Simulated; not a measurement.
Reactions of CH$_{6}$GaNSi, SMILES `N=C[SiH2][GaH2]`.

Gas-phase electronic energies from the program, PBE0-D4/def2-TZVP geometries. CCSD(T)/CBS adds triple-zeta CCSD(T) − MP2 to the extrapolated MP2 energy (def2 sets, frozen cores). This one scheme is used for every species, atoms too. For atomizations the MP2-based limit and the directly extrapolated one differ by several kJ/mol either way, and by 10 to 25 for some Ge, Se and Sn compounds, so smaller differences from it don't rank the levels. Functionals use def2-TZVPP. B3LYP here is the variant with VWN-RPA as its local correlation; programs differ in this. No spin–orbit coupling; open shells (•) take unrestricted orbitals. Spin–orbit coupling would lower the free atoms: a little for C, Si; clearly for Ga. def2 core potentials past Kr. For As, Ga, Te outer-core shells are correlated without core-valence functions, so the limit isn't a true one: a few kJ/mol of doubt a bond, and 10 to 20 or more in all where bonds break to atoms. Scalar relativity is left out up to krypton. One conformer a species, not always the lowest. Close contacts that the SMILES don't draw, and that count in the energies: Ga···N 2.14 Å in `N=C[SiH2][GaH2]`.

```json
{"reaction": "`N=C[SiH2][GaH2]` → C• + Ga• + 6 H• + N• + Si•", "CCSD(T)/CBS(def2) (kcal/mol)": "?"}
{"reaction": "`N=C[SiH2][GaH2]` + H₂S → `S[SiH2][GaH2]` + `C=N`", "CCSD(T)/CBS(def2) (kcal/mol)": "?"}
{"reaction": "`N=C[SiH2][GaH2]` + H₂ → `N=C[SiH3]` + `[GaH3]`", "CCSD(T)/CBS(def2) (kcal/mol)": "15.4"}
{"reaction": "`N=C[SiH2][GaH2]` + CH₄ → `C[SiH2]C=N` + `[GaH3]`", "CCSD(T)/CBS(def2) (kcal/mol)": "20.8"}
{"reaction": "`N=C[SiH2][GaH2]` + NH₃ → `N=C[SiH2]N` + `[GaH3]`", "CCSD(T)/CBS(def2) (kcal/mol)": "8.0"}
{"reaction": "`N=C[SiH2][GaH2]` + H₂ → `[SiH3][GaH2]` + `C=N`", "CCSD(T)/CBS(def2) (kcal/mol)": "?"}
{"reaction": "`N=C[SiH2][GaH2]` + H₂O → `N=C[SiH2]O` + `[GaH3]`", "CCSD(T)/CBS(def2) (kcal/mol)": "-3.8"}
{"reaction": "`N=C[SiH2][GaH2]` + `CCC` → `CC(C)C=N` + `[SiH3][GaH2]`", "CCSD(T)/CBS(def2) (kcal/mol)": "14.7"}
{"reaction": "`N=C[SiH2][GaH2]` + `B[AsH]N` → `B[As](N)[GaH2]` + `N=C[SiH3]`", "CCSD(T)/CBS(def2) (kcal/mol)": "-3.6"}
{"reaction": "`N=C[SiH2][GaH2]` + `[SiH3][TeH]` → `N=C[Te][SiH3]` + `[SiH3][GaH2]`", "CCSD(T)/CBS(def2) (kcal/mol)": "16.2"}
```

(1) Fill in the missing values. (Best estimate.)

Largest T1 diagnostic: 0.016, for `B[As](N)[GaH2]`.

## Answers

(1) The calculation gave: `N=C[SiH2][GaH2]` → C• + Ga• + 6 H• + N• + Si•: +751.1 kcal/mol; `N=C[SiH2][GaH2]` + H₂S → `S[SiH2][GaH2]` + `C=N`: -1.5 kcal/mol; `N=C[SiH2][GaH2]` + H₂ → `[SiH3][GaH2]` + `C=N`: +7.2 kcal/mol.

Wall times of runs on species here (2 to 14 atoms): PBE0-D4/def2-TZVPP single point (20 runs), 0.05 to 3.8 s each; PBE0-D4/def2-TZVP relaxation (20 runs), 0.15 to 64 s each; CCSD(T)/def2-TZVPP single point (20 runs), 0.1 s to 7.7 min each; PBE0-D4/def2-TZVP vibrational analysis (18 runs), 0.15 s to 3 min each. They ran on 2 to 4 threads of various AMD EPYC and Arm Neoverse processors (where recorded). Some hosts were shared, so the times are rough. The program was a development build.
